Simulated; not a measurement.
Species: Md+. Configuration: [Rn] 5f13 7s1 (the NIST ground configuration). Method: scalar-relativistic Kohn-Sham, BP86, spin-unpolarised, spherical densities, finite nucleus; Fermi nuclear charge, rms radius 5.89 fm (estimated from 0.836 A^(1/3) + 0.57 fm); computed with a radial shooting solver on a logarithmic mesh with Libxc functionals.

Unscreened Slater integrals over Kohn-Sham orbitals (eV).

F0(7s,7s): 7.1451
F0(7s,5f): 9.0684
G3(7s,5f): 0.47965
F0(7s,6p): 8.7685
G1(7s,6p): 0.94794
F0(7s,6s): 8.9855
G0(7s,6s): 0.32406
F0(5f,5f): 23.069
F2(5f,5f): 11.269
F4(5f,5f): 7.3172
F6(5f,5f): 5.3609
F0(5f,6p): 17.703
F2(5f,6p): 7.5338
G2(5f,6p): 4.8313
G4(5f,6p): 3.5454
F0(5f,6s): 21.006
G3(5f,6s): 6.3799
F0(6p,6p): 15.498
F2(6p,6p): 8.4211
F0(6p,6s): 17.202
G1(6p,6s): 10.302
F0(6s,6s): 19.906

Derived for the open shells (J is the average intra-shell exchange parameter used in DFT+U). 5f: F4/F2 = 0.649, F6/F2 = 0.476, J = (286 F2 + 195 F4 + 250 F6)/6435 = 0.9308 eV.

The calculation behind this took 0.26 s (wall time) on one thread (processor not recorded).
